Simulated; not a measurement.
Reactions of C₃H₁₀BN, SMILES `BNC(C)C`.

Program: an electronic-structure code. Geometries: PBE0-D4/def2-TZVP. ΔE: electronic, gas phase. CCSD(T)/CBS adds triple-zeta CCSD(T) − MP2 to the extrapolated MP2 energy (def2 sets, frozen cores). This one scheme is used for every species. Functionals use def2-TZVPP. B3LYP here is the variant with VWN-RPA as its local correlation; programs differ in this. For Br, Ga outer-core shells are correlated without core-valence functions, which leaves a few kJ/mol of doubt a bond. Scalar relativity is left out up to krypton. One conformer a species, not always the lowest. Close contacts that the SMILES don't draw, and that count in the energies: Al···F 1.96 Å in `F[CH](F)[AlH2]`.

```
                                                                    reaction  B3LYP-D4 (kJ/mol)
        `BNC(C)C` + `[AlH2][N]1C[SiH2]1` → `BN1C[SiH2]1` + `CC(C)[NH][AlH2]`                 28
                 `BNC(C)C` + `F[CH](F)[AlH2]` → `BC(F)F` + `CC(C)[NH][AlH2]`                 48
`BNC(C)C` + `[OH][Ga]([Br])[O][SiH3]` → `CC(C)[O][Ga]([Br])[O][SiH3]` + `BN`                  9
                                           `BNC(C)C` + H₂O → `BNC(C)O` + CH₄                  5
                             `BNC(C)C` + `OB[SiH3]` → `BOB[SiH3]` + `CC(C)N`                 52
                                       `BNC(C)C` + `BSC` → `BSB` + `CNC(C)C`                122
```

**Question.** Give the CCSD(T)/CBS values in the same order. (Best estimate.)

**Answer.** Computed: 31, 48, 15, 16, 48, 116 kJ/mol.

Largest T1 diagnostic: 0.014, for `OB[SiH3]`.

Wall times of runs on species here (3 to 18 atoms): PBE0-D4/def2-TZVPP single point (18 runs), 0.2 to 8.5 s each on 2 to 4 threads, plus one NVIDIA H100 GPU for one of the runs; PBE0-D4/def2-TZVP vibrational analysis (16 runs), 0.8 s to 4.3 min each on 2 to 4 threads, plus one NVIDIA H100 GPU for one of the runs. They ran on various AMD EPYC, Arm Neoverse and Intel Xeon processors (where recorded). Some hosts and some GPUs were shared with other jobs. The program was a development build.
